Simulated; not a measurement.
`BB(C)C` + `O[SiH3]` → `CB(C)O[SiH3]` + BH₃ at 400 K and 1 bar (cleavage of the B–B bond).

Computed with an electronic-structure code on PBE0-D4/def2-TZVP structures; ΔE is electronic, products minus reactants. CCSD(T)/CBS is the MP2 limit (def2-TZVPP, def2-QZVPP) plus CCSD(T) − MP2 in def2-TZVPP, frozen cores. This one scheme is used for every species. Each species was taken in one conformer, which may not be the lowest.

```json
{"species": "`BB(C)C`", "CCSD(T)/CBS energy (Eh)": "-130.47941", "H − E (kJ/mol)": "284.9", "S (J/(mol·K))": "354.9"}
{"species": "`O[SiH3]`", "CCSD(T)/CBS energy (Eh)": "-366.69042", "H − E (kJ/mol)": "120.0", "S (J/(mol·K))": "276.4"}
{"species": "`CB(C)O[SiH3]`", "CCSD(T)/CBS energy (Eh)": "-470.67451", "H − E (kJ/mol)": "320.5", "S (J/(mol·K))": "421.6"}
{"species": "BH₃", "CCSD(T)/CBS energy (Eh)": "-26.55200", "H − E (kJ/mol)": "82.6", "S (J/(mol·K))": "199.4"}
```

H − E and S are ideal-gas, rigid-rotor, harmonic terms from PBE0-D4/def2-TZVP, for one conformer and one mirror image of each species. 1 Eh = 2625.50 kJ/mol, R = 8.31446 J/(mol·K).

Q: By hand: ΔE, ΔH, ΔS and ΔG.

A: ΔE = (-470.67451) + (-26.55200) − (-130.47941) − (-366.69042) = -0.05668 Eh = -148.8 kJ/mol. Δ(H − E) = 320.5 + 82.6 − 284.9 − 120.0 = -1.8, so ΔH = -150.6 kJ/mol. ΔS = 421.6 + 199.4 − 354.9 − 276.4 = -10.3 J/(mol·K). ΔG = -150.6 − 400 × (-10.3)/1000 = -146.5 kJ/mol.

Q: By hand: the equilibrium constant, and the temperature at which ΔG would vanish if ΔH and ΔS stayed fixed.

A: log₁₀ K = −ΔG/(RT ln 10) = 19.1. ΔG = 0 at ΔH/ΔS = 14621 K, far beyond where these terms or the molecules hold.

The number of gas molecules stays the same, so ΔS is small and ΔH decides. A doubt of 5 kJ/mol in ΔE shifts log₁₀ K by 0.7 here. Other conformers and mirror images would add mixing entropy, several J/(mol·K) or more a flexible species. Modes under 60 cm⁻¹, often nearly free rotors, make the harmonic entropy too high. These are equilibria of isolated gas molecules and say nothing of rates. Largest T1 diagnostic: 0.011 (customary marks: 0.02 for closed shells, 0.045 for open ones).

Wall-clock times of runs on species here (4 to 14 atoms): PBE0-D4/def2-TZVPP single point (4 runs), 0.45 to 6 s each on 2 to 4 threads; CCSD(T)/def2-QZVPP single point, 4.6 s on 2 threads; PBE0-D4/def2-TZVP relaxation (4 runs), 2 s to 5 min each on 2 to 4 threads; MP2/def2-QZVPP single point (3 runs), 4.3 to 50 s each on 2 to 4 threads; PBE0-D4/def2-TZVP vibrational analysis (4 runs), 3.5 s to 5.7 min each on 2 to 4 threads; CCSD(T)/def2-TZVPP single point (4 runs), 0.85 s to 7.3 min each on 2 to 4 threads. The processor was Arm Neoverse V2 (where recorded). Some hosts were shared with other jobs. The program was a development build.
